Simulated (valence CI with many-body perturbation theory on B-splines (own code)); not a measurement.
**Forbidden lines of No60+**

Level of theory: configuration interaction combined with many-body perturbation theory (CI+MBPT): six valence electrons over a frozen Dirac-Fock core [Kr], radial functions for each j: 7 s, 7 p, 8 d, 6 f, 4 g, 1 h, with the one-electron correlation potential Σ1 (screened to all orders), the two-electron term Σ2, the three-electron term Σ3, Breit, model QED; selected single and double excitations, second order for the rest, scaled by the run's own slope (own B-spline code, finite nucleus).

The last digits are not significant, and no measured levels were compared; by estimate large intervals hold to a few tenths of a per cent, small ones and those within an open d or f shell to about a per cent. Among the levels kept, up to 680 cm⁻¹ of a level comes from second order outside the variational space, and about a tenth of that is noise between levels of different J, which matters for small intervals. The list stops below the first excitations out of the core. Only levels of the ground parity were solved; by the run's estimate the other parity begins above the list, which can be wrong where configurations are misplaced.

Lines 1 to 50 of 80 in falling wavelength, among levels below 219.30 eV, chosen from the decays that carry over 1 % of a level's rate. Wavelengths and rates use the calculated energies. Electric multipoles are in the length gauge with retardation, E1 and E2 with the static RPA response of the core. M1 uses the relativistic operator with retardation. S is in atomic units (e²a₀⁴ for E2 and M2, e²a₀⁶ for E3), for M1 in squared Bohr magnetons. Weak lines are less certain than strong ones. Lines between different terms over intervals too small for the method are left out, as are lines whose strength nearly cancels. The highest levels of a list are the least certain.

Levels are named by their leading jj configuration (3d3/2^4 stands for four electrons in 3d with j = 3/2), which in mixed levels can hold well under half, so a name can repeat and another be missing. Letters in brackets count levels of one name in rising energy.

| λ vac (nm) | Upper | Lower | Type | A (s⁻¹) | S (a.u.) |
| --- | --- | --- | --- | --- | --- |
| 260.6 | (4d3/2^4 4d5/2^2) J=2 | (4d3/2^4 4d5/2^2) J=4 | E2 | 1.22e-02 | 6.53e-03 |
| 101.8 | (4d3/2^3 4d5/2^3) J=0 | (4d3/2^3 4d5/2^3) J=1 [a] | M1 | 1.12e+04 | 4.40e-01 |
| 101.3 | (4d3/2^4 4d5/2^2) J=0 | (4d3/2^4 4d5/2^2) J=2 | E2 | 5.34e+00 | 5.08e-03 |
| 88.46 | (4d3/2^3 4d5/2^3) J=4 [b] | (4d3/2^3 4d5/2^3) J=5 | M1 | 1.36e+03 | 3.14e-01 |
| 64.72 | (4d3/2^3 4d5/2^3) J=4 [b] | (4d3/2^3 4d5/2^3) J=4 [a] | M1 | 4.07e+03 | 3.68e-01 |
| 61.51 | (4d3/2^3 4d5/2^3) J=2 [b] | (4d3/2^3 4d5/2^3) J=3 [a] | M1 | 7.92e+03 | 3.42e-01 |
| 16.27 | (4d3/2^2 4d5/2^4) J=2 [a] | (4d3/2^3 4d5/2^3) J=1 [b] | M1 | 3.80e+05 | 3.03e-01 |
| 15.96 | (4d3/2^2 4d5/2^4) J=0 | (4d3/2^3 4d5/2^3) J=1 [b] | M1 | 8.39e+05 | 1.26e-01 |
| 15.90 | (4d3/2^3 4d5/2^3) J=1 [a] | (4d3/2^4 4d5/2^2) J=0 | M1 | 1.60e+06 | 7.16e-01 |
| 15.60 | (4d3/2^2 4d5/2^4) J=4 [a] | (4d3/2^3 4d5/2^3) J=4 [b] | M1 | 2.96e+05 | 3.75e-01 |
| 15.47 | (4d3/2^2 4d5/2^4) J=3 [a] | (4d3/2^3 4d5/2^3) J=2 [b] | M1 | 5.04e+05 | 4.85e-01 |
| 15.45 | (4d3/2^2 4d5/2^4) J=3 [a] | (4d3/2^3 4d5/2^3) J=3 [c] | M1 | 2.52e+05 | 2.41e-01 |
| 15.04 | (4d3/2^2 4d5/2^4) J=5 | (4d3/2^3 4d5/2^3) J=4 [b] | M1 | 1.42e+06 | 1.98e+00 |
| 14.66 | (4d3/2^2 4d5/2^4) J=2 [a] | (4d3/2^3 4d5/2^3) J=3 [b] | M1 | 2.47e+05 | 1.44e-01 |
| 14.47 | (4d3/2^2 4d5/2^4) J=3 [b] | (4d3/2^3 4d5/2^3) J=2 [b] | M1 | 3.93e+05 | 3.09e-01 |
| 14.44 | (4d3/2^2 4d5/2^4) J=1 | (4d3/2^3 4d5/2^3) J=2 [b] | M1 | 1.95e+06 | 6.53e-01 |
| 14.36 | (4d3/2^2 4d5/2^4) J=3 [b] | (4d3/2^3 4d5/2^3) J=4 [b] | M1 | 2.32e+06 | 1.78e+00 |
| 14.25 | (4d3/2^2 4d5/2^4) J=1 | (4d3/2^3 4d5/2^3) J=1 [b] | M1 | 1.92e+06 | 6.20e-01 |
| 14.22 | (4d3/2^3 4d5/2^3) J=3 [a] | (4d3/2^4 4d5/2^2) J=2 | M1 | 2.76e+06 | 2.06e+00 |
| 14.07 | (4d3/2^2 4d5/2^4) J=4 [b] | (4d3/2^3 4d5/2^3) J=3 [c] | M1 | 3.55e+05 | 3.31e-01 |
| 14.05 | (4d3/2^2 4d5/2^4) J=4 [a] | (4d3/2^3 4d5/2^3) J=3 [b] | M1 | 6.37e+05 | 5.89e-01 |
| 13.99 | (4d3/2^2 4d5/2^4) J=2 [b] | (4d3/2^3 4d5/2^3) J=2 [b] | M1 | 2.63e+05 | 1.34e-01 |
| 13.99 | (4d3/2^2 4d5/2^4) J=4 [b] | (4d3/2^3 4d5/2^3) J=4 [b] | M1 | 1.00e+05 | 9.13e-02 |
| 13.84 | (4d3/2^2 4d5/2^4) J=3 [a] | (4d3/2^3 4d5/2^3) J=3 [b] | M1 | 7.89e+05 | 5.43e-01 |
| 13.82 | (4d3/2^2 4d5/2^4) J=2 [b] | (4d3/2^3 4d5/2^3) J=1 [b] | M1 | 1.38e+05 | 6.74e-02 |
| 13.74 | (4d3/2^3 4d5/2^3) J=1 [a] | (4d3/2^4 4d5/2^2) J=2 | M1 | 1.01e+07 | 2.93e+00 |
| 13.67 | (4d3/2^2 4d5/2^4) J=3 [a] | (4d3/2^3 4d5/2^3) J=2 [a] | M1 | 2.10e+06 | 1.39e+00 |
| 13.65 | (4d3/2^2 4d5/2^4) J=1 | (4d3/2^3 4d5/2^3) J=0 | M1 | 2.42e+06 | 6.85e-01 |
| 13.48 | (4d3/2^3 4d5/2^3) J=3 [a] | (4d3/2^4 4d5/2^2) J=4 | M1 | 7.28e+06 | 4.63e+00 |
| 13.44 | (4d3/2^2 4d5/2^4) J=2 [a] | (4d3/2^3 4d5/2^3) J=1 [a] | M1 | 4.72e+06 | 2.12e+00 |
| 13.43 | (4d3/2^3 4d5/2^3) J=4 [a] | (4d3/2^4 4d5/2^2) J=4 | M1 | 8.73e+06 | 7.06e+00 |
| 13.26 | (4d3/2^2 4d5/2^4) J=4 [a] | (4d3/2^3 4d5/2^3) J=5 | M1 | 2.14e+06 | 1.66e+00 |
| 13.23 | (4d3/2^2 4d5/2^4) J=0 | (4d3/2^3 4d5/2^3) J=1 [a] | M1 | 2.16e+07 | 1.85e+00 |
| 13.19 | (4d3/2^3 4d5/2^3) J=1 [b] | (4d3/2^4 4d5/2^2) J=0 | M1 | 4.02e+06 | 1.03e+00 |
| 13.03 | (4d3/2^2 4d5/2^4) J=3 [b] | (4d3/2^3 4d5/2^3) J=3 [b] | M1 | 4.04e+06 | 2.32e+00 |
| 13.01 | (4d3/2^2 4d5/2^4) J=2 [a] | (4d3/2^3 4d5/2^3) J=3 [a] | M1 | 1.45e+07 | 5.93e+00 |
| 12.94 | (4d3/2^2 4d5/2^4) J=2 [c] | (4d3/2^3 4d5/2^3) J=2 [b] | M1 | 4.59e+06 | 1.84e+00 |
| 12.92 | (4d3/2^2 4d5/2^4) J=2 [c] | (4d3/2^3 4d5/2^3) J=3 [c] | M1 | 4.09e+06 | 1.63e+00 |
| 12.91 | (4d3/2^2 4d5/2^4) J=5 | (4d3/2^3 4d5/2^3) J=6 | M1 | 4.82e+06 | 4.23e+00 |
| 12.88 | (4d3/2^2 4d5/2^4) J=3 [b] | (4d3/2^3 4d5/2^3) J=2 [a] | M1 | 2.71e+06 | 1.50e+00 |
| 12.86 | (4d3/2^2 4d5/2^4) J=5 | (4d3/2^3 4d5/2^3) J=5 | M1 | 2.45e+06 | 2.12e+00 |
| 12.86 | (4d3/2^2 4d5/2^4) J=1 | (4d3/2^3 4d5/2^3) J=2 [a] | M1 | 1.81e+06 | 4.28e-01 |
| 12.81 | (4d3/2^3 4d5/2^3) J=2 [a] | (4d3/2^4 4d5/2^2) J=2 | M1 | 5.47e+06 | 2.13e+00 |
| 12.79 | (4d3/2^2 4d5/2^4) J=2 [c] | (4d3/2^3 4d5/2^3) J=1 [b] | M1 | 2.26e+06 | 8.75e-01 |
| 12.73 | (4d3/2^2 4d5/2^4) J=4 [b] | (4d3/2^3 4d5/2^3) J=3 [b] | M1 | 1.22e+06 | 8.38e-01 |
| 12.72 | (4d3/2^3 4d5/2^3) J=5 | (4d3/2^4 4d5/2^2) J=4 | M1 | 1.91e+06 | 1.60e+00 |
| 12.67 | (4d3/2^3 4d5/2^3) J=6 | (4d3/2^4 4d5/2^2) J=4 | E2 | 1.48e+03 | 5.61e-04 |
| 12.66 | (4d3/2^3 4d5/2^3) J=3 [b] | (4d3/2^4 4d5/2^2) J=2 | M1 | 8.64e+05 | 4.55e-01 |
| 12.65 | (4d3/2^2 4d5/2^4) J=2 [b] | (4d3/2^3 4d5/2^3) J=3 [b] | M1 | 2.41e+06 | 9.04e-01 |
| 12.61 | (4d3/2^2 4d5/2^4) J=6 | (4d3/2^3 4d5/2^3) J=6 | M1 | 3.63e+06 | 3.51e+00 |

Run time: the run behind this took 21 min (wall time) on one thread of Intel Xeon at 2.3 GHz. The host was shared with other jobs, which can slow a run.
